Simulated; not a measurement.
`[SiH3][Te]CCl` + `BCO` → `BCO[SiH3]` + `ClC[TeH]` at 700 K and 1 bar (ligand exchange at the Si–Te bond).

Isolated molecules relaxed with PBE0-D4/def2-TZVP; ΔE leaves out vibrations. CCSD(T)/CBS is the MP2 limit (def2-TZVPP, def2-QZVPP) plus CCSD(T) − MP2 in def2-TZVPP, frozen cores. Elements past krypton have def2 core potentials. For Te outer-core shells are correlated without core-valence functions, which leaves a few kJ/mol of doubt a bond. One conformer a species, not always the lowest. Close contacts that the SMILES don't draw, and that count in the energies: O···B 1.68 Å in `BCO`.

```
        species  CCSD(T)/CBS energy (Eh)  H − E (kJ/mol)  S (J/(mol·K))
`[SiH3][Te]CCl`              -1057.64579           213.2          486.9
          `BCO`               -140.98918           216.8          332.5
    `BCO[SiH3]`               -431.30140           277.7          446.6
     `ClC[TeH]`               -767.34295           139.4          382.8
```

H − E and S are ideal-gas, rigid-rotor, harmonic terms from PBE0-D4/def2-TZVP, for one conformer and one mirror image of each species. 1 Eh = 2625.50 kJ/mol, R = 8.31446 J/(mol·K).

Task: By hand: ΔE, ΔH, ΔS and ΔG.

Result: ΔE = (-431.30140) + (-767.34295) − (-1057.64579) − (-140.98918) = -0.00938 Eh = -24.6 kJ/mol. Δ(H − E) = 277.7 + 139.4 − 213.2 − 216.8 = -12.9, so ΔH = -37.5 kJ/mol. ΔS = 446.6 + 382.8 − 486.9 − 332.5 = 10.0 J/(mol·K). ΔG = -37.5 − 700 × (10.0)/1000 = -44.5 kJ/mol.

Task: By hand: the equilibrium constant, and the temperature at which ΔG would vanish if ΔH and ΔS stayed fixed.

Result: log₁₀ K = −ΔG/(RT ln 10) = 3.3. ΔH and −TΔS have one sign here, so there is no such temperature.

The number of gas molecules stays the same, so ΔS is small and ΔH decides. A doubt of 5 kJ/mol in ΔE shifts log₁₀ K by 0.4 here. Other conformers and mirror images would add mixing entropy, several J/(mol·K) or more a flexible species. Modes under 60 cm⁻¹, often nearly free rotors, make the harmonic entropy too high. These are equilibria of isolated gas molecules and say nothing of rates. Largest T1 diagnostic: 0.012 (customary marks: 0.02 for closed shells, 0.045 for open ones).

ΔS is within the doubt of such terms, so its sign, and with it that verdict, could turn.

Wall times of runs on species here (6 to 11 atoms): PBE0-D4/def2-TZVPP single point (4 runs), 1.6 to 3.4 s each; MP2/def2-QZVPP single point (4 runs), 10 to 21 s each; PBE0-D4/def2-TZVP relaxation (4 runs), 16 to 40 s each; PBE0-D4/def2-TZVP vibrational analysis (4 runs), 49 s to 2.4 min each; CCSD(T)/def2-TZVPP single point (4 runs), 20 s to 3.7 min each. They ran on 2 to 4 threads of various Arm Neoverse and Intel Xeon processors. The hosts were shared, and the program was a development build.
